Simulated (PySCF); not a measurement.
# Exercise with solution: chemical shift, span and skew from a shielding tensor

C₄H₃NO, SMILES C1OC(=C1)C#N. Atoms are numbered in the order given.

```xyz
9

N      0.0319    -2.6631     0.0000
C     -0.0180    -1.5035     0.0000
C     -0.0997    -0.0821     0.0000
C     -1.0578     0.8690     0.0000
C      0.0745     1.8659     0.0000
O      1.0141     0.7363     0.0000
H     -2.1427     0.9010     0.0000
H      0.2063     2.4771     0.9066
H      0.2063     2.4771    -0.9066
```

Geometry: B3LYP-D3(BJ)/def2-SVP. The structure was generated by enumeration, and PubChem lists no compound with its InChIKey, so it may never have been made.

GIAO shieldings from HF/pcSseg-1 (PySCF), non-relativistic, no solvent. The symmetric part of the tensor of N1 has the principal values -243.1, -202.3, 228.4 ppm. The same nucleus in NH3 has σ = 267.3 ppm at this level (PySCF, at its B3LYP-D3(BJ)/def2-TZVP geometry).

### Question
Work out the isotropic shielding, the ¹⁵N shift against NH3, the span and the skew.

### Answer

σ(iso) = (σ11 + σ22 + σ33)/3 = -72.3 ppm. δ = σ(ref) − σ(iso) = 267.3 − (-72.3) = 339.6 ppm.
Span Ω = σ33 − σ11 = 471.5 ppm. Skew κ = 3(σ(iso) − σ22)/Ω = 0.83. Tumbling in solution averages the tensor to δ; in a static solid the shielding alone would spread this spin-1/2 line over Ω.
